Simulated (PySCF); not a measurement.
Order these species by their calculated properties.

All species are isolated and taken at one optimised geometry, non-relativistic unless stated; the electronic structure was computed with PySCF and density fitting.

Dipoles, sizes and rotational constants follow the conformer. The torsions of the flexible species, by atom-mapped SMILES:
- `[O:1]=[C:2]1[C@H:3]([C:4]([F:5])([F:6])[F:7])[O:8][C@@H:9]1[CH2:10][F:11]`: C2–C3–C4–F5 -165°, O8–C9–C10–F11 80°
- `[F:1][C@@H:2]1[CH:3]=[CH:4][O:5][C@@H:6]1[O:7][C:8]([F:9])([F:10])[F:11]`: O5–C6–O7–C8 87°, C6–O7–C8–F9 179°
- `[O:1]=[C:2]([C@@H:3]1[O:4][CH2:5][C@@H:6]1[F:7])[C:8]([F:9])([F:10])[F:11]`: O1–C2–C3–O4 -167°, O1–C2–C8–F9 -129°
- `[F:1]/[CH:2]=[CH:3]/[O:4]/[CH:5]=[C:6](/[F:7])[O:8][CH:9]([F:10])[F:11]`: C2–C3–O4–C5 177°, C3–O4–C5–C6 174°, C5–C6–O8–C9 109°, C6–O8–C9–F10 171°
- `[F:1][C:2]1=[C:3]([O:4][CH:5]([F:6])[F:7])[O:8][CH2:9][C@H:10]1[F:11]`: C2–C3–O4–C5 -147°, C3–O4–C5–F6 -175°
- `[O:1]=[C:2]1[C@@H:3]([CH2:4][F:5])[O:6][C@@H:7]1[C:8]([F:9])([F:10])[F:11]`: C2–C3–C4–F5 41°, O6–C7–C8–F9 -176°

(1) Rank by HOMO–LUMO gap, highest first (wB97X-D/def2-SVPD at PBE0-D3(BJ)/def2-SVP geometries).
A. `O=C([C@@H]1OC[C@@H]1F)C(F)(F)F`
B. `F/C=C/O/C=C(/F)OC(F)F`
C. `F[C@H]1[C@@H](OC(F)(F)F)OC=C1`
D. `O=C1[C@H](C(F)(F)F)O[C@@H]1CF`

(2) Give the two extremes of that set in kcal/mol.

(3) Rank by lowest singlet excitation, highest first (TDDFT wB97X-D/def2-SVPD at PBE0-D3(BJ)/def2-SVP geometries).
A. `O=C([C@@H]1OC[C@@H]1F)C(F)(F)F`
B. `F/C=C/O/C=C(/F)OC(F)F`
C. `O=C1[C@H](C(F)(F)F)O[C@@H]1CF`
D. `FC1=C(OC(F)F)OC[C@H]1F`

(4) Give the two extremes of that set as wavelengths.

(5) Rank by smallest rotational constant, lowest first (PBE0-D3(BJ)/def2-SVP).
A. `FC1=C(OC(F)F)OC[C@H]1F`
B. `O=C([C@@H]1OC[C@@H]1F)C(F)(F)F`
C. `F[C@@H]1C=CO[C@@H]1OC(F)(F)F`
D. `C#[C][GeH2][SiH3]`
E. `F/C=C/O/C=C(/F)OC(F)F`

(6) Give the two extremes of that set in cm⁻¹.

(7) Rank by electronic spatial extent ⟨r²⟩ about the centre of nuclear charge, highest first (wB97X-D/def2-SVPD at PBE0-D3(BJ)/def2-SVP geometries).
A. `F[C@@H]1C=CO[C@@H]1OC(F)(F)F`
B. `O=C1[C@H](C(F)(F)F)O[C@@H]1CF`
C. `F/C=C/O/C=C(/F)OC(F)F`
D. `O=C([C@@H]1OC[C@@H]1F)C(F)(F)F`
E. `FC1=C(OC(F)F)OC[C@H]1F`

(8) Rank by static isotropic polarisability, highest first (wB97X-D/def2-SVPD at PBE0-D3(BJ)/def2-SVP geometries).
A. `O=C([C@@H]1OC[C@@H]1F)C(F)(F)F`
B. `[C@@H]1(F)COC(OC(F)F)=C1F`
C. `F/C=C/O/C=C(/F)OC(F)F`
D. `F[C@@H]1C=CO[C@@H]1OC(F)(F)F`

(9) By how much do the two ends of that ranking differ?

(10) Rank by dipole moment, lowest first (wB97X-D/def2-SVPD at PBE0-D3(BJ)/def2-SVP geometries).
A. `C1(OC[C@@H](F)C=1F)OC(F)F`
B. `F[C@@H]1C=CO[C@@H]1OC(F)(F)F`
C. `[C@@H]1(CO[C@H]1C(C(F)(F)F)=O)F`
D. `F/C=C/O/C=C(/F)OC(F)F`
E. `O=C1[C@@H](CF)O[C@@H]1C(F)(F)F`

Results:

(1) C (10.65 eV), D (10.35 eV), B (10.19 eV), A (9.80 eV).

(2) `O=C([C@@H]1OC[C@@H]1F)C(F)(F)F`: 226 kcal/mol; `F[C@@H]1C=CO[C@@H]1OC(F)(F)F`: 246 kcal/mol.

(3) D (6.52 eV), B (6.25 eV), C (4.34 eV), A (4.09 eV).

(4) `O=C([C@@H]1OC[C@@H]1F)C(F)(F)F`: 303 nm; `FC1=C(OC(F)F)OC[C@H]1F`: 190 nm.

(5) E (0.388 GHz), A (0.561 GHz), C (0.657 GHz), B (0.849 GHz), D (1.598 GHz).

(6) `F/C=C/O/C=C(/F)OC(F)F`: 0.0129 cm⁻¹; `C#[C][GeH2][SiH3]`: 0.0533 cm⁻¹.

(7) C (2513 bohr²), E (1850 bohr²), B (1679 bohr²), A (1635 bohr²), D (1429 bohr²).

(8) C (77.2 au), B (68.7 au), D (67.1 au), A (65.0 au).

(9) By 12.2 au, between `F/C=C/O/C=C(/F)OC(F)F` and `O=C([C@@H]1OC[C@@H]1F)C(F)(F)F`.

(10) D (1.91 D), E (2.74 D), B (3.29 D), A (3.54 D), C (3.78 D).

Wall time of the runs: TDDFT wB97X-D/def2-SVPD (6 runs, 15 atoms), 99 s to 4 min each; PBE0-D3(BJ)/def2-SVP geometry optimisation (5 runs, 10 to 15 atoms), 17 s to 6.2 min each. They ran on one thread of various Arm Neoverse processors (where recorded). The times give a sense of scale, and aren't a controlled comparison. Some hosts were shared, so the times are rough.
